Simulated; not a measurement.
Reaction (redistribution): `OC[BH][AlH][SH]` + `F[SiH](Cl)Cl` → `OC[BH][AlH2]` + `F[Si](S)(Cl)Cl`

Gas-phase electronic energies from the program, PBE0-D4/def2-TZVP geometries. CCSD(T)/CBS is the MP2 limit (def2-TZVPP, def2-QZVPP) plus CCSD(T) − MP2 in def2-TZVPP, frozen cores. This one scheme is used for every species. DFT in def2-TZVPP. HSE06 is defined as in plane-wave codes. Each species was taken in one conformer, which may not be the lowest. Close contacts that the SMILES don't draw, and that count in the energies: B···O 1.69 Å in `OC[BH][AlH][SH]`.

`OC[BH][AlH][SH]`:

Cartesian coordinates in Å:
```
O 0.766 -0.306 1.234
C 0.297 1.075 0.955
B 0.998 0.425 -0.275
Al -0.185 -0.620 -1.678
S -2.023 -1.486 -0.765
H 0.017 -0.917 1.162
H 0.831 1.745 1.623
H -0.782 1.159 1.063
H 2.169 0.632 -0.402
H -0.014 -1.072 -3.190
H -2.075 -0.634 0.274
```

`F[SiH](Cl)Cl`:

Cartesian coordinates in Å:
```
F -0.995 -0.744 1.039
Si -0.101 -0.025 -0.049
Cl 1.573 -1.127 -0.328
Cl 0.381 1.817 0.638
H -0.859 0.079 -1.301
```

`OC[BH][AlH2]`:

```xyz
10

O    -0.435   -2.234    0.548
C    -0.569   -0.942   -0.010
B     0.580    0.037    0.352
Al    0.717    2.054   -0.309
H    -1.183   -2.770    0.275
H    -0.636   -0.980   -1.114
H    -1.517   -0.461    0.299
H     1.453   -0.390    1.061
H     1.492    2.436   -1.648
H     0.098    3.249    0.546
```

`F[Si](S)(Cl)Cl`:

Z-matrix (Å, degrees):
```
Si
S 1 2.099
Cl 1 2.021 2 107.3
F 1 1.581 2 111.6 3 -118.5
Cl 1 2.027 2 112.9 3 122.3
H 2 1.346 1 92.8 3 -175.8
```

```tsv
level	ΔE (kJ/mol)	difference from CCSD(T)/CBS
LDA (SPW92)	91.9	18.2
BLYP-D4	66.9	-6.8
B97M-V	58.2	-15.5
HSE06-D4	72.8	-0.9
ωB97M-V	73.6	-0.1
B2PLYP	71.5	-2.2
PBE	78.2	4.5
CCSD/def2-SVP	79.5	5.8
CCSD(T)/def2-SVP	86.1	12.4
MP2/def2-QZVPP	80.6	6.9
CCSD(T)/CBS	73.7	0
```

Largest T1 diagnostic among the species: 0.013.

At CCSD(T), def2-SVP lies +12.4 kJ/mol from the extrapolated value and def2-TZVPP +4.5 kJ/mol. Leaving LDA and LC-ωPBE aside and taking each functional with its dispersion term where it has one, the values, not all of them listed here, spread over 20.6 kJ/mol, from BHLYP-D4 to PBE-D4. LDA lies +13.7 kJ/mol from PBE without D4. From r2SCAN to r2SCAN0 (25 % exact exchange), in def2-TZVPP and without D4, ΔE moves by −3.7 kJ/mol.

CCSD(T)/CBS has its own doubt, a few kJ/mol and more with outer-core shells, so smaller differences from it don't rank the levels.

Wall-clock times of runs on species here (5 to 11 atoms): HSE06-D4/def2-TZVPP single point, 2 s on 2 threads; BHLYP-D4/def2-TZVPP single point (4 runs), 1.9 to 11 s each on 2 to 4 threads; LC-wPBE/def2-TZVPP single point (3 runs), 2.7 to 6.5 s each on 2 to 4 threads; wB97M-V/def2-TZVPP single point (4 runs), 6 to 24 s each on 2 to 4 threads; CCSD(T)/def2-QZVPP single point, 27 s on one NVIDIA H100 GPU, with 2 threads; PBE0-D4/def2-TZVP vibrational analysis (3 runs), 53 s to 2.7 min each on 2 to 4 threads. They ran on Arm Neoverse V2 or virtual AMD Turin (where recorded). Some hosts and some GPUs were shared, and the program was a development build.
